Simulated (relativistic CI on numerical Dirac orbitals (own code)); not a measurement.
# Forbidden lines of Lv70+

Calculated at this level of theory: Dirac-Coulomb-Breit CI, KLI orbitals optimised for each configuration, model QED, unscaled Slater integrals (own radial code, finite nucleus).

CI space (outside the closed core [Ar] 3d10): 4s2.4p6.4d10, 4s2.4p6.4d9.4f, 4s2.4p5.4d10.4f, 4s2.4p6.4d9.5s, 4s.4p6.4d10.4f, 4s2.4p6.4d9.5p, 4s2.4p6.4d9.5d, 4s2.4p5.4d10.5s, 4p6.4d10.4f2, 4p6.4d9.4f3, 4p5.4d10.4f3, 4p6.4d9.4f2.5s, 4p6.4d9.4f2.5p, 4p6.4d9.4f2.5d. Double excitations out of closed p, d and f shells are left out; levels of such configurations are missing from the list, as are those of other unlisted configurations, and high levels can miss mixing partners. These lack a partner that the ground configuration has and come out too high: 4s2.4p5.4d10.5s.

```csv
λ vac (Å),Lower,Upper,Type,A (s⁻¹),E lower (eV),E upper (eV)
2.6768,4s2.4p6.4d9.4f 3H°_5 [4],4p6.4d9.4f3 3H°_5 [101],E2,7.85e+06,408.65,5040.54
2.6791,4s2.4p6.4d9.4f 3G°_4 [7],4p6.4d9.4f3 3G°_4 [104],E2,8.35e+06,417.05,5044.85
2.6838,4s2.4p6.4d9.4f 3H°_6 [8],4p6.4d9.4f3 3L°_8 [130],E2,6.93e+06,461.83,5081.50
2.6889,4s2.4p6.4d9.4f 3H°_5 [4],4p6.4d9.4f3 3L°_7 [93],E2,9.48e+06,408.65,5019.54
2.6937,4s2.4p6.4d9.4f 3G°_4 [7],4p6.4d9.4f3 3K°_6 [94],E2,7.50e+06,417.05,5019.74
8.2940,4s2.4p6.4d10 1S_0 [1],4s2.4p6.4d9.5s 3D_2 [35],E2,1.05e+10,0.00,1494.87
9.4189,4s2.4p6.4d10 1S_0 [1],4s2.4p6.4d9.5s 1D_2 [31],E2,1.05e+10,0.00,1316.34
12.060,4s2.4p6.4d9.4f 3H°_4 [14],4s2.4p6.4d9.5p 3F°_2 [36],E2,2.33e+09,585.14,1613.22
12.080,4s2.4p6.4d9.4f 3H°_5 [4],4s2.4p6.4d9.5p 3F°_3 [33],E2,2.03e+09,408.65,1435.03
67.621,4s2.4p6.4d9.4f 3F°_3 [6],4s2.4p6.4d9.4f 3G°_3 [16],M1,1.42e+07,416.13,599.49
67.713,4s2.4p6.4d9.4f 3H°_6 [8],4s2.4p6.4d9.4f 3H°_5 [19],M1,3.85e+07,461.83,644.93
67.960,4s2.4p6.4d9.4f 3G°_4 [7],4s2.4p6.4d9.4f 3G°_3 [16],M1,3.10e+07,417.05,599.49
68.521,4s2.4p6.4d9.4f 3F°_4 [10],4s2.4p6.4d9.4f 3G°_4 [21],M1,1.59e+07,471.89,652.84
69.300,4s2.4p6.4d9.4f 3F°_4 [10],4s2.4p6.4d9.4f 3F°_3 [20],M1,1.87e+07,471.89,650.80
69.355,4s2.4p6.4d9.4f 3D°_2 [5],4s2.4p6.4d9.4f 3F°_2 [15],M1,1.85e+07,411.03,589.80
69.760,4s2.4p6.4d9.4f 3G°_5 [11],4s2.4p6.4d9.4f 3G°_4 [21],M1,2.74e+07,475.11,652.84
70.250,4s2.4p6.4d9.4f 3H°_5 [4],4s2.4p6.4d9.4f 3H°_4 [14],M1,3.73e+07,408.65,585.14
70.968,4s2.4p6.4d9.4f 1D°_2 [9],4s2.4p6.4d9.4f 3P°_2 [17],M1,1.88e+07,464.25,638.96
71.085,4s2.4p6.4d9.4f 3D°_3 [12],4s2.4p6.4d9.4f 3F°_3 [20],M1,1.90e+07,476.38,650.80
71.394,4s2.4p6.4d9.4f 3F°_3 [6],4s2.4p6.4d9.4f 3F°_2 [15],M1,2.16e+07,416.13,589.80
```

Terms are leading LS components. Brackets give the number of a level in order of energy, since labels repeat. The list gives strong lines, with weight on those to low levels, among the lowest 200 of 2548 levels, so that lines to higher ones, which can be the strongest, are missing. Levels whose partners in the same complex of configurations lie outside the list can be far off, and so can their lines. Rates are taken at the computed energies, electric ones in the length gauge.

At this charge energies of transitions that change n are usually good to better than 1 %, and those within a shell (Δn = 0) to a few per cent.

LS names give the leading component of a level, which can be under half, so a name can repeat, a term be missing and a line seem to break the LS rules.

Cost: the calculation behind this took 3.2 s (wall time) on one thread of Arm Neoverse N1. The host was shared with other jobs.
